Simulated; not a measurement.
Tb+, configuration [Xe] 4f9 6s1. All-electron calculation, non-relativistic Kohn-Sham, TPSS, spin-polarised, spherical densities, point nucleus; open shells are filled with parallel spins first (spin-orbit coupling, left out, can overturn this in heavy ions); meta-GGA in the generalised Kohn-Sham scheme; relativity is left out, which matters for an element this heavy. Program: a radial shooting solver on a logarithmic mesh with Libxc functionals.

Unscreened Slater integrals over Kohn-Sham orbitals (hartree). They are taken over the spin-up orbitals.

integral       value
F0(6s,6s)    0.22540
F0(6s,4f)    0.29335
G3(6s,4f)  0.0090538
F0(6s,5p)    0.28035
G1(6s,5p)   0.018839
F0(6s,5s)    0.28351
G0(6s,5s)   0.011154
F0(4f,4f)     1.1192
F2(4f,4f)    0.52273
F4(4f,4f)    0.32624
F6(4f,4f)    0.23423
F0(4f,5p)    0.67920
F2(4f,5p)    0.22485
G2(4f,5p)    0.11541
G4(4f,5p)   0.088781
F0(4f,5s)    0.74639
G3(4f,5s)    0.12587
F0(5p,5p)    0.56210
F2(5p,5p)    0.30236
F0(5p,5s)    0.59438
G1(5p,5s)    0.40647
F0(5s,5s)    0.63400

Derived for the open shells (J is the average intra-shell exchange parameter used in DFT+U). 4f: F4/F2 = 0.624, F6/F2 = 0.448, J = (286 F2 + 195 F4 + 250 F6)/6435 = 0.04222 hartree.

Timing: the run behind this took 0.23 s of wall time on one thread (processor not recorded).
